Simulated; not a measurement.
Task: All-electron atom: No XV in [Hg] 5f(5/2: 6, 7/2: 0) 6p(1/2: 2, 3/2: 0) (not the ground configuration). All-electron calculation, Dirac Kohn-Sham, PBE, spin-unpolarised, spherical densities, finite nucleus; Fermi nuclear charge, rms radius 5.9 fm (estimated from 0.836 A^(1/3) + 0.57 fm). Program: a radial shooting solver on a logarithmic mesh with Libxc functionals.

Spin-orbit splittings of the eigenvalues, e(l+1/2) - e(l-1/2), with zeta = 2 splitting/(2l+1) and mean radii in bohr:

| shell | occ. | splitting (eV) | zeta (eV) | <r> j=l-1/2 | <r> j=l+1/2 |
|---|---|---|---|---|---|
| 2p | 6 | 6486 | 4324 | 0.03804 | 0.04974 |
| 3p | 6 | ? | ? | 0.1169 | 0.1377 |
| 3d | 10 | 290.0 | 116.0 | 0.1180 | 0.1240 |
| 4p | 6 | 421.0 | 280.6 | 0.2664 | 0.3057 |
| 4d | 10 | 73.91 | 29.56 | 0.2987 | 0.3099 |
| 4f | 14 | 20.83 | 5.950 | 0.2913 | 0.2966 |
| 5p | 6 | 113.7 | 75.82 | 0.5561 | 0.6330 |
| 5d | 10 | 17.54 | 7.017 | 0.6775 | 0.7006 |
| 5f | 6 | 3.584 | 1.024 | 0.8173 | 0.8295 |
| 6p | 2 | 30.74 | 20.50 | 1.115 | 1.246 |

Estimate the 3p splitting.

Result: 1534 eV (zeta = 1023 eV).

Time and hardware: the calculation behind this took 0.24 s of wall time on one thread (processor not recorded).
